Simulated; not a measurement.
Reactions of `F[Si]O[SiH3]`.

Gas-phase electronic energies from the program, PBE0-D4/def2-TZVP geometries. CBS: MP2 limit from def2 TZ/QZ plus the TZ coupled-cluster correction, frozen cores. This one scheme is used for every species. Functionals use def2-TZVPP. Elements past krypton have def2 core potentials. For Ge, In, Sc outer-core shells are correlated without core-valence functions, which leaves a few kJ/mol of doubt a bond. Scalar relativity is left out up to krypton. Each species was taken in one conformer, which may not be the lowest.

```csv
reaction,CCSD(T)/CBS(def2) (kJ/mol)
`F[Si]O[SiH3]` + `[OH][GeH3]` → `[SiH3][O][GeH3]` + `O[Si]F`,?
`F[Si]O[SiH3]` + `C[N](C)[Sc]([F])[O][SiH3]` → `CN(C)[Si]F` + `[F][Sc]([O][SiH3])[O][SiH3]`,-52
`F[Si]O[SiH3]` + `[SiH3]N[SiH3]` → `F[Si]N([SiH3])[SiH3]` + `O[SiH3]`,47
`F[Si]O[SiH3]` + `C[CH2][In]([Cl])[Cl]` → `CC[Si]O[SiH3]` + `[F][In]([Cl])[Cl]`,160
`F[Si]O[SiH3]` + `[SiH3]N([SiH3])[Si]S` → `F[Si]N([SiH3])[SiH3]` + `[SiH3]O[Si]S`,3
`F[Si]O[SiH3]` + `F[Si](F)(S)S` → `[SiH3]O[Si]S` + `F[Si](F)(F)S`,?
`F[Si]O[SiH3]` + `C[SiH](N)O` → `C[Si](N)(O)[SiH3]` + `O[Si]F`,105
`F[Si]O[SiH3]` + `C[SiH](N)N` → `C[Si]F` + `N[SiH](N)O[SiH3]`,?
`F[Si]O[SiH3]` + CH₃SH → `CS[Si]O[SiH3]` + H–F,83
`F[Si]O[SiH3]` + `CO[SiH2]SC` → `CS[Si]O[SiH3]` + `CO[SiH2]F`,2
```

(1) Fill in the missing values. (Estimate.)

Largest T1 diagnostic: 0.015, for `[F][Sc]([O][SiH3])[O][SiH3]`.

Results:

(1) The program gave: `F[Si]O[SiH3]` + `[OH][GeH3]` → `[SiH3][O][GeH3]` + `O[Si]F`: -4.3 kJ/mol; `F[Si]O[SiH3]` + `F[Si](F)(S)S` → `[SiH3]O[Si]S` + `F[Si](F)(F)S`: +0.6 kJ/mol; `F[Si]O[SiH3]` + `C[SiH](N)N` → `C[Si]F` + `N[SiH](N)O[SiH3]`: +42.0 kJ/mol.

Wall-clock times of runs on species here (2 to 16 atoms): PBE0-D4/def2-TZVPP single point (27 runs), 0.15 to 12 s each on 2 to 4 threads, plus one NVIDIA H100 GPU for 4 of the runs; PBE0-D4/def2-TZVP vibrational analysis (25 runs), 1.2 s to 7.4 min each on 2 to 4 threads, plus one NVIDIA H100 GPU for 4 of the runs. They ran on various AMD EPYC, Arm Neoverse and Intel Xeon processors (where recorded). Some hosts and some GPUs were shared, and the program was a development build.
